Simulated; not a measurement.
All-electron atom: Fe2+ in [Ar] 3d6. All-electron calculation, Dirac Kohn-Sham, BLYP, spin-unpolarised, spherical densities, finite nucleus; open shells fill j = l - 1/2 first; Fermi nuclear charge, rms radius 3.7377 fm. Program: a radial shooting solver on a logarithmic mesh with Libxc functionals.

Spin-orbit splittings of the eigenvalues, e(l+1/2) - e(l-1/2), with zeta = 2 splitting/(2l+1) and mean radii in bohr:

shell  occ.  splitting (eV)  zeta (eV)  <r> j=l-1/2  <r> j=l+1/2
2p        6           12.50      8.332       0.2334       0.2365
3p        6           1.545      1.030       0.8516       0.8610
3d        6          0.1577    0.06309        1.082        1.087
4p        0          0.1212    0.08079        2.970        2.993

Run time: the calculation behind this needed 0.14 s of wall time on one thread (processor not recorded).
